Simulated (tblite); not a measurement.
Compound: C6H13As.
Numbering: `[CH3:1][C@@H:2]1[CH2:3][CH2:4][As:5]([CH3:6])[CH2:7]1` (hydrogens: H8, H9, H10 on C1; H11 on C2; H12, H13 on C3; H14, H15 on C4; H16, H17, H18 on C6; H19, H20 on C7)

Computed with GFN2-xTB (tblite), gas phase: L-BFGS steps from a force-field or distance-geometry start until the largest atomic force falls under 0.01 eV/Å.

Step 0: E = -593.5394 eV
```
atom  x, y, z in Å  |  force x, y, z in eV/Å
C1     -2.2309    0.3521   -0.8229   -1.284   0.005   0.491
C2     -1.0463   -0.5457   -0.7542   -0.086  -2.300  -0.646
C3     -0.5203   -0.7691    0.6446   -0.983   0.018   1.574
C4     -0.0503    0.5833    1.1782    1.226  -0.979  -0.324
As5     1.0515    1.0934   -0.3751    0.459   2.897  -1.065
C6      2.8726    0.3434   -0.2268    0.019  -1.180   0.099
C7      0.1008   -0.1137   -1.6387    0.732  -0.030   1.015
H8     -3.0490   -0.1108   -0.2170    0.431   0.479  -0.386
H9     -2.0184    1.3473   -0.3950   -0.151  -0.315  -0.622
H10    -2.5767    0.3713   -1.8644    0.031   0.478   0.374
H11    -1.3604   -1.5548   -1.1315   -0.181   0.411   0.161
H12     0.3004   -1.5070    0.6552   -0.212   0.297  -0.112
H13    -1.3128   -1.1539    1.3363    0.313  -0.086  -0.587
H14     0.6254    0.4459    2.0435   -0.667   0.267  -0.025
H15    -0.8734    1.2976    1.3456    0.565  -0.406   0.185
H16     2.7402   -0.7622   -0.3015    0.507   0.575   0.123
H17     3.5104    0.6847   -1.0806   -0.558  -0.203   0.762
H18     3.3486    0.5908    0.7437   -0.220  -0.092  -0.650
H19    -0.2270    0.4324   -2.5279    0.179  -0.385   0.024
H20     0.7104   -1.0144   -1.8435   -0.121   0.547  -0.393
```

Step 1: E = -593.8634 eV
```
atom  x, y, z in Å  |  force x, y, z in eV/Å
C1     -2.2493    0.3522   -0.8159   -0.057  -0.376  -0.026
C2     -1.0475   -0.5786   -0.7635   -0.196  -0.346   0.286
C3     -0.5343   -0.7689    0.6671   -0.092  -0.177   0.197
C4     -0.0328    0.5693    1.1736    0.488  -0.201  -0.522
As5     1.0581    1.1347   -0.3903    0.367   1.883  -0.665
C6      2.8728    0.3266   -0.2254   -0.192  -0.250   0.019
C7      0.1113   -0.1141   -1.6242    0.238   0.229   0.630
H8     -3.0429   -0.1039   -0.2225   -0.105   0.205  -0.014
H9     -2.0206    1.3428   -0.4039   -0.088  -0.212  -0.469
H10    -2.5762    0.3781   -1.8591   -0.082   0.440   0.260
H11    -1.3630   -1.5490   -1.1292   -0.343  -0.431  -0.146
H12     0.2974   -1.5027    0.6536   -0.324   0.282   0.016
H13    -1.3083   -1.1551    1.3279   -0.211  -0.242  -0.018
H14     0.6158    0.4498    2.0431   -0.313   0.161   0.192
H15    -0.8653    1.2918    1.3483    0.773  -0.543   0.110
H16     2.7474   -0.7540   -0.2998    0.329  -0.033   0.080
H17     3.5024    0.6818   -1.0698   -0.392  -0.204   0.578
H18     3.3454    0.5895    0.7344   -0.155  -0.088  -0.443
H19    -0.2244    0.4269   -2.5275    0.233  -0.486   0.274
H20     0.7087   -1.0066   -1.8491    0.121   0.388  -0.337
```

Problem. Estimate the geometry and energy of step 2. (The exact step hangs on the optimiser's Hessian estimate; all steps are aligned on step 1, rigid shifts and turns removed.)

Solution. E = -594.0628 eV, largest force 0.754 eV/Å
```
atom  x, y, z in Å  |  force x, y, z in eV/Å
C1     -2.2575    0.3433   -0.8138    0.472  -0.256  -0.162
C2     -1.0526   -0.5992   -0.7602    0.008   0.451   0.416
C3     -0.5418   -0.7730    0.6803    0.246  -0.064  -0.502
C4     -0.0146    0.5593    1.1595    0.212   0.247  -0.418
As5     1.0693    1.1951   -0.4118    0.186   0.629  -0.200
C6      2.8684    0.3143   -0.2244   -0.475   0.418  -0.015
C7      0.1209   -0.1088   -1.6038   -0.121   0.280   0.293
H8     -3.0430   -0.0965   -0.2250   -0.441  -0.005   0.217
H9     -2.0235    1.3361   -0.4184   -0.015  -0.156  -0.312
H10    -2.5780    0.3911   -1.8509   -0.152   0.305   0.030
H11    -1.3721   -1.5570   -1.1318   -0.284  -0.616  -0.210
H12     0.2886   -1.4944    0.6533   -0.169   0.034   0.070
H13    -1.3116   -1.1613    1.3243   -0.406  -0.239   0.291
H14     0.6048    0.4550    2.0476   -0.070   0.076   0.149
H15    -0.8439    1.2767    1.3519    0.630  -0.413   0.029
H16     2.7580   -0.7517   -0.2972    0.105  -0.456   0.041
H17     3.4901    0.6759   -1.0519   -0.097  -0.117   0.202
H18     3.3406    0.5869    0.7204   -0.058  -0.032  -0.110
H19    -0.2179    0.4133   -2.5209    0.174  -0.424   0.348
H20     0.7109   -0.9944   -1.8592    0.257   0.341  -0.158
```

The energy changes by -0.1993 eV. The first-order estimate −F·Δx gives -0.2957 eV and the mean of the old and new forces, exact on a quadratic surface, -0.1992 eV. The step makes an angle of 12° with the force vector and moves no atom by more than 0.065 Å.

What follows is the cost of the whole relaxation. Hardware: one thread of an Arm Neoverse N1, shared host with 64 logical CPUs at a one-minute load of 59. Cost: 0.82 s wall.
